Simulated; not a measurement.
CH2GeO2, SMILES `O=[CH][Ge][OH]` (lower singlet) (charge 0, multiplicity 1). This singlet lies 1.46 eV below the relaxed triplet at the level frozen-core CCSD(T)/cc-pVTZ.

Cartesian coordinates (Å):
SMILES: [Ge]([OH])[CH]=O
```xyz
6

O     -0.7964     1.0605    -0.2134
C     -0.9725    -0.1222    -0.0252
Ge     0.7697    -1.3672     0.1229
O      1.7902     0.0660    -0.1261
H     -2.0202    -0.4962     0.0597
H      1.2292     0.8591    -0.2347
```
Charge 0, multiplicity 1.

Give the natural occupations of the active orbitals, the CASSCF energy and the corrected energy for frozen-core SC-NEVPT2@CASSCF(2e,2o)/cc-pVTZ // B3LYP-D3(BJ)/def2-TZVP.


- natural occupations = 1.92, 0.08
- CASSCF energy = -2264.2497 Ha
- corrected energy = -2265.0135 Ha
